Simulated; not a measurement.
Values are calculated unless marked as measured or tabulated.
Bk+, 96 electrons, occupied as [Rn] 5f9 7s1.

Level of theory: scalar-relativistic Kohn-Sham, LDA (Slater exchange, Perdew-Wang correlation), spin-unpolarised, spherical densities, point nucleus (a radial shooting solver on a logarithmic mesh with Libxc functionals).

Energy parts (eV):
| part | energy |
|---|---|
| total | -872439.50 |
| kinetic | 1053466.25 |
| electron-nucleus | -2233814.99 |
| Hartree | 321639.73 |
| exchange-correlation | -13730.50 |

Orbitals (lengths in bohr, moments of r in powers of bohr; <r^-3> diverges for s and p1/2):
orbital,occ.,eigenvalue (eV),<1/r>,<r^-3>
1s,2,-132281.9,136.0,-
2s,2,-25252.74,32.06,-
2p,6,-20541.15,25.85,59720
3s,2,-6486.739,11.74,-
3p,6,-5196.675,10.02,14790
3d,10,-4174.312,9.235,1561
4s,2,-1706.529,5.140,-
4p,6,-1286.483,4.446,4002
4d,10,-897.7869,4.014,388.9
4f,14,-496.9427,3.677,88.88
5s,2,-392.4723,2.364,-
5p,6,-258.8875,2.017,1011
5d,10,-127.9829,1.686,81.58
6s,2,-61.3656,0.9987,-
6p,6,-30.5576,0.7682,150.6
5f,9,-10.3267,1.096,8.817
7s,1,-9.5516,0.3481,-

The highest occupied level is 7s at -9.552 eV. For comparison, the ionisation energy in NIST's Atomic Spectra Database is 11.9 eV (semi-empirical). In exact Kohn-Sham theory the highest level is minus the ionisation energy, but local and semilocal functionals leave it too shallow, through self-interaction and a potential that decays too fast; potentials with the right tail come closer. Summed over all electrons, <r^2> = 70.08 bohr^2, which gives a Langevin (diamagnetic) susceptibility term of -55.5 x 10^-6 cm^3/mol.

Beside tabulated values, note that spin-unpolarised runs miss the spin-polarisation part of the exchange energy of open shells, and scalar-relativistic runs lack spin-orbit coupling.

Cost: the calculation behind this took 0.19 s on one thread (processor not recorded).
